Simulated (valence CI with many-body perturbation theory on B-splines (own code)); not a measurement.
Results of a calculation; reference values are marked as such.
Bh66+: what the settings do

Method: valence CI with perturbative core correlation (CI+MBPT): five valence electrons over a frozen Dirac-Fock core [Kr], a basis of 6 s, 6 p, 5 d, 5 f, 1 g functions for each j, with the one-electron correlation potential Σ1 (screened to all orders), the two-electron term Σ2, the three-electron term Σ3, Breit, model QED; selected single and double excitations, second order for the rest, scaled by the run's own slope (own B-spline code, finite nucleus).

No measured spectrum was set against this ion. As an estimate, large intervals hold to a few tenths of a per cent, small ones and those within an open d or f shell to about a per cent. The list stops below the first excitations out of the core. Only levels of the ground parity were solved; by the run's estimate the other parity begins above the list, which can be wrong where configurations are misplaced.

The reference run has the lowest level (4d3/2^4 4d5/2) J=5/2 and an ionisation energy of 4665.77 eV. Its largest variational space holds 9998 state functions.

Levels are named by their leading jj configuration (3d3/2^4 stands for four electrons in 3d with j = 3/2), which in mixed levels can hold well under half, so a name can repeat and another be missing. Letters in brackets count levels of one name in rising energy.

Changed runs:
A. core polarisation of operators on → off
B. factor on the speed of light 1 → 100; QED terms on → off
C. scale of Σ1 1 → 0
D. size limit of the variational space 10000 → 300; second order for the rest on → off (bad on purpose)

Excitation energies of the reference run in cm⁻¹, and shifts in cm⁻¹:

| Level | Reference | A | C | D |
| --- | --- | --- | --- | --- |
| (4d3/2^3 4d5/2^2) J=5/2 [a] | 932473 | 0 | -2195 | +350 |
| (4d3/2^3 4d5/2^2) J=7/2 [a] | 990980 | 0 | -2191 | +721 |
| (4d3/2^3 4d5/2^2) J=3/2 [a] | 1001540 | 0 | -2195 | -940 |
| (4d3/2^3 4d5/2^2) J=11/2 | 1002250 | 0 | -2195 | -240 |
| (4d3/2^3 4d5/2^2) J=9/2 | 1030680 | 0 | -2200 | +1014 |
| (4d3/2^3 4d5/2^2) J=5/2 [b] | 1052380 | 0 | -2201 | +1132 |
| (4d3/2^3 4d5/2^2) J=7/2 [b] | 1072360 | 0 | -2206 | +1115 |
| (4d3/2^3 4d5/2^2) J=1/2 | 1080050 | 0 | -2218 | -1771 |
| (4d3/2^3 4d5/2^2) J=3/2 [b] | 1175880 | 0 | -2213 | -37 |
| Ionisation energy (eV) | 4665.77 | 0 | -2.95 | -0.73 |

No effect on these energies: A.

Run B ends with another lowest level, (4d3/2^2 4d5/2^3) J=5/2, and an ionisation energy of 4686.29 eV.

Run times: 3 timed runs behind this took 32 to 45 s of wall time each, on one thread of AMD EPYC 7R32 (Zen 2). The hosts were shared with other jobs.
